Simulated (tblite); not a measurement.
Compound: C7H8AlClF (charge +1).
Bonds: F1–Al2, Al2–Cl3, Al2–C4, C4–C5 (double), C5–C6, C6–C7, C7–C8, C8–C9, C9–C10, C4–C6, C7–C10. Hydrogens: H11 on C5; H12 on C7; H13, H14 on C8; H15, H16 on C9; H17, H18 on C10.
Bond orders are those of one Lewis drawing.

Computed with GFN2-xTB (tblite), gas phase: L-BFGS steps from a force-field or distance-geometry start until the largest atomic force falls under 0.01 eV/Å.

Step 87: E = -789.8400 eV
```
atom  x, y, z in Å  |  force x, y, z in eV/Å
F1      1.5417    1.7555   -2.0626    0.024  -0.027   0.004
Al2     2.6515    0.5616   -1.8977   -0.032   0.036   0.003
Cl3     4.2239   -0.0913   -2.9250    0.012   0.008  -0.001
C4      2.0045   -0.2323   -0.1484   -0.011  -0.028   0.027
C5      1.9683   -0.5824    1.1838   -0.015   0.000  -0.004
C6      0.7998   -0.6709    0.4598    0.008  -0.001   0.028
C7     -0.6079   -0.8225    0.3115    0.005   0.009   0.039
C8     -1.3331    0.4867    0.8052   -0.007   0.009  -0.010
C9     -1.9741    0.6300   -0.5799    0.005   0.003   0.008
C10    -1.1682   -0.5717   -1.0973    0.018  -0.018   0.001
H11     2.4816   -0.6880    2.1136    0.024   0.001  -0.030
H12    -0.9842   -1.7030    0.8325   -0.002  -0.026  -0.017
H13    -2.0153    0.3007    1.6302    0.031   0.025  -0.012
H14    -0.6517    1.2921    1.0704   -0.041  -0.004  -0.002
H15    -3.0480    0.4633   -0.5767    0.024   0.008  -0.002
H16    -1.7593    1.5687   -1.0811   -0.008   0.006  -0.002
H17    -0.3850   -0.3008   -1.8104   -0.003   0.014  -0.032
H18    -1.7534   -1.3895   -1.5045   -0.032  -0.017   0.001
```

Step 88: E = -789.8405 eV
```
atom  x, y, z in Å  |  force x, y, z in eV/Å
F1      1.5138    1.7398   -2.0627    0.032  -0.029   0.006
Al2     2.6402    0.5608   -1.8986   -0.031   0.031  -0.001
Cl3     4.2180   -0.0705   -2.9323    0.000   0.013   0.009
C4      2.0049   -0.2363   -0.1453   -0.023  -0.019   0.008
C5      1.9685   -0.5834    1.1872   -0.012  -0.007  -0.001
C6      0.7997   -0.6729    0.4643   -0.006  -0.004   0.023
C7     -0.6085   -0.8235    0.3153    0.013  -0.004   0.019
C8     -1.3324    0.4874    0.8055   -0.016   0.006  -0.005
C9     -1.9627    0.6347   -0.5847   -0.010   0.013   0.017
C10    -1.1646   -0.5750   -1.0956    0.014  -0.007  -0.006
H11     2.4828   -0.6890    2.1159    0.031   0.002  -0.012
H12    -0.9883   -1.7044    0.8335    0.012  -0.017  -0.002
H13    -2.0214    0.3006    1.6251    0.034   0.029  -0.024
H14    -0.6517    1.2912    1.0794   -0.045  -0.017  -0.012
H15    -3.0388    0.4778   -0.5895    0.046   0.019   0.000
H16    -1.7343    1.5722   -1.0835   -0.017  -0.017  -0.002
H17    -0.3788   -0.3128   -1.8092   -0.001   0.013  -0.033
H18    -1.7553   -1.3904   -1.5013   -0.024  -0.004   0.015
```

Question: Estimate the geometry and energy of step 89. (The exact step hangs on the optimiser's Hessian estimate; all steps are aligned on step 88, rigid shifts and turns removed.)

Answer: E = -789.8407 eV, largest force 0.041 eV/Å
```
atom  x, y, z in Å  |  force x, y, z in eV/Å
F1      1.5122    1.7333   -2.0589   -0.007   0.019  -0.002
Al2     2.6418    0.5601   -1.8977   -0.017  -0.006   0.015
Cl3     4.2193   -0.0635   -2.9343    0.024   0.004  -0.003
C4      2.0063   -0.2395   -0.1460   -0.035  -0.019   0.009
C5      1.9694   -0.5838    1.1871   -0.008  -0.013  -0.003
C6      0.8000   -0.6720    0.4653   -0.006  -0.005   0.014
C7     -0.6084   -0.8214    0.3168    0.015  -0.023  -0.005
C8     -1.3332    0.4894    0.8051   -0.006  -0.012   0.002
C9     -1.9617    0.6347   -0.5852   -0.010   0.010   0.017
C10    -1.1648   -0.5763   -1.0948    0.009   0.001  -0.010
H11     2.4854   -0.6910    2.1141    0.035   0.003   0.006
H12    -0.9902   -1.7038    0.8310    0.023  -0.006   0.018
H13    -2.0217    0.3028    1.6241    0.006   0.017  -0.005
H14    -0.6561    1.2949    1.0809   -0.020  -0.012  -0.019
H15    -3.0367    0.4782   -0.5915    0.009   0.019   0.002
H16    -1.7323    1.5718   -1.0824   -0.011   0.005  -0.027
H17    -0.3816   -0.3155   -1.8109    0.017   0.014  -0.035
H18    -1.7566   -1.3920   -1.4990   -0.018   0.004   0.027
```

The energy changes by -0.0003 eV. The first-order estimate −F·Δx gives -0.0007 eV and the mean of the old and new forces, exact on a quadratic surface, -0.0003 eV. The step makes an angle of 73° with the force vector and moves no atom by more than 0.008 Å.

The cost below is that of the whole relaxation. On an AMD EPYC with one thread, shared host with 64 logical CPUs at a one-minute load of 48, this took 4.7 s of wall time.
